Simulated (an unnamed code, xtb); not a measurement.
One start relaxed at several levels (xtb for GFN2-xTB, else the unnamed code in def2-TZVP; correlated levels with the program's default frozen cores; the unnamed code runs restricted): [CH7Si2]+ (intended: bonds 2 C–H, 2 C–Si, 5 H–Si), every atom displaced at random, sigma 0.10 A.

```xyz
10

Si    -0.3803     1.2935    -1.2242
C      0.5242    -0.1644    -0.4792
Si     0.1448    -0.7311     1.0622
H     -0.0836     2.2528    -2.1059
H     -1.8457     1.5110    -0.7162
H      0.2829    -1.1348    -1.2093
H      1.5847     0.0809    -0.3171
H      1.0362    -2.0207     1.5531
H     -1.6000    -1.3165     1.3778
H      0.3367     0.2292     2.0588
```
Charge +1, spin multiplicity 1.

MP2 started from a stationary point reached with B3LYP (VWN5)/def2-TZVP. Bonds are judged by distance (1.2 times the sum of covalent radii, 1.32 for bridging hydrogen, 1.5 where pieces are held stiffly; atoms across a flat four-ring of two O, N, S or halogen bridges, and doubly bridged s-block atoms, are not joined).

| level | first stationary point | lowering from it (kcal/mol) | final structure | point group | C–Si bonds (Å) | C–H bonds (Å) | Si–H bonds (Å) | lowest mode (cm⁻¹) | rough cost (core-s, shared machine) |
|---|---|---|---|---|---|---|---|---|---|
| GFN2-xTB | minimum | 0.0 | same bonds | Cs | 1.844 to 1.996 | 1.094 | 1.456 to 1.460 | 85 | - |
| PBE | minimum | 0.0 | formed Si–Si, Si–H (bonds: 2 C–H, 2 C–Si, 6 H–Si, 1 Si–Si) | C2v | 1.870 | 1.096 | 1.482 to 1.697 | 235 | 200 |
| B3LYP (VWN5) | minimum | 0.0 | same bonds | Cs | 1.781 to 1.983 | 1.093 | 1.470 to 1.474 | 58 | 200 |
| MP2 | minimum | 0.0 | same bonds | Cs | 1.777 to 1.972 | 1.094 | 1.465 to 1.471 | 70 | 500 (from a pre-relaxed start) |

B3LYP (VWN5): Another start of this set ends 9.91 kcal/mol lower at this level (bonds 2 C–H, 2 C–Si, 6 H–Si, 1 Si–Si; C2v).
MP2: Another start of this set ends 11.2 kcal/mol lower at this level (bonds 2 C–H, 2 C–Si, 6 H–Si, 1 Si–Si; C2v).
